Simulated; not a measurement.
Program: an electronic-structure code. Geometries: PBE0-D4/def2-TZVP. ΔE: electronic, gas phase. CCSD(T)/CBS is the MP2 limit (def2-TZVPP, def2-QZVPP) plus CCSD(T) − MP2 in def2-TZVPP, frozen cores. DFT in def2-TZVPP. Each species was taken in one conformer, which may not be the lowest.

Consider the substitution at a C–Si bond: `O[SiH2][SiH2]CF` + `O[SiH2]O` → `O[SiH2]OCF` + `O[SiH2][SiH3]`.

(1) Is it downhill or uphill in electronic energy at CCSD(T)/CBS, and by how much? (Best estimate.)

(2) What do these levels give: PBE-D4, r2SCAN-D4, ωB97X-V, B2PLYP, r2SCAN, PBE0, MP2/def2-TZVPP, CCSD(T)/def2-TZVPP, MP2/def2-QZVPP, SCS-MP2/def2-QZVPP, HF/CBS(def2), MP2/CBS(def2)? (Best estimate.)

Largest T1 diagnostic among the species: 0.012.

Answers

(1) The program gave: Uphill: ΔE = +29.4 kJ/mol.

(2) The calculation gave: PBE-D4 27.8, r2SCAN-D4 24.9, ωB97X-V 21.9, B2PLYP 24.8, r2SCAN 24.7, PBE0 25.9, MP2/def2-TZVPP 28.4, CCSD(T)/def2-TZVPP 24.0, MP2/def2-QZVPP 31.6, SCS-MP2/def2-QZVPP 27.7, HF/CBS(def2) 11.4, MP2/CBS(def2) 33.8 kJ/mol.

In def2-TZVPP, CCSD(T) changes the Hartree–Fock value by +12.7 kJ/mol (the triples alone add +0.7 kJ/mol) and MP2 changes it by +17.1 kJ/mol.

Wall-clock times of runs on species here: CCSD(T)/def2-TZVPP single point (4 runs), 2.4 s to 4.4 min each. They ran on 2 to 4 threads of various AMD EPYC and Arm Neoverse processors, plus one NVIDIA H100 GPU for one of the runs. Shared hosts and GPUs; development build.
